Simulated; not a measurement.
Question: Species: Db XIV. Configuration: [Rn] 5f6. All-electron calculation, Dirac Kohn-Sham, exchange-only LDA, spin-unpolarised, spherical densities, finite nucleus; open shells fill j = l - 1/2 first; Fermi nuclear charge, rms radius 5.96 fm (estimated from 0.836 A^(1/3) + 0.57 fm). Program: a radial shooting solver on a logarithmic mesh with Libxc functionals. Some entries of the table are withheld. Estimate them.

| orbital | occ. | eigenvalue (eV) | <1/r> (bohr^-1) |
|---|---|---|---|
| 1s1/2 | 2 | -161220.6 | 159.0 |
| 2s1/2 | 2 | -31979.15 | 41.64 |
| 2p1/2 | 2 | (1) | 41.88 |
| 2p3/2 | 4 | (2) | 26.61 |
| 3s1/2 | 2 | -8600.297 | 14.84 |
| 3p1/2 | 2 | -8164.316 | 14.81 |
| 3p3/2 | 4 | -6363.274 | 10.74 |
| 3d3/2 | 4 | -5676.398 | 10.65 |
| 3d5/2 | 6 | -5344.726 | 9.959 |
| 4s1/2 | 2 | -2548.363 | 6.361 |
| 4p1/2 | 2 | -2340.689 | 6.269 |
| 4p3/2 | 4 | -1839.866 | 4.874 |
| 4d3/2 | 4 | -1513.173 | 4.708 |
| 4d5/2 | 6 | -1427.041 | 4.463 |
| 4f5/2 | 6 | -997.1160 | 4.241 |
| 4f7/2 | 8 | -972.4402 | 4.150 |
| 5s1/2 | 2 | -805.8777 | 2.941 |
| 5p1/2 | 2 | -716.1672 | 2.839 |
| 5p3/2 | 4 | -576.2340 | 2.310 |
| 5d3/2 | 4 | (3) | 2.119 |
| 5d5/2 | 6 | (4) | 2.024 |
| 6s1/2 | 2 | -304.9761 | 1.398 |
| 6p1/2 | 2 | -270.9824 | 1.316 |
| 5f5/2 | 6 | -265.1824 | 1.697 |
| 5f7/2 | 0 | -260.6324 | 1.665 |
| 6p3/2 | 4 | -234.0752 | 1.116 |

Answer: 
(1) 2p1/2 eigenvalue (eV): -31066.78
(2) 2p3/2 eigenvalue (eV): -23504.82
(3) 5d3/2 eigenvalue (eV): -443.2382
(4) 5d5/2 eigenvalue (eV): -421.8761

Cost: the calculation behind this needed 0.2 s on one thread (processor not recorded).
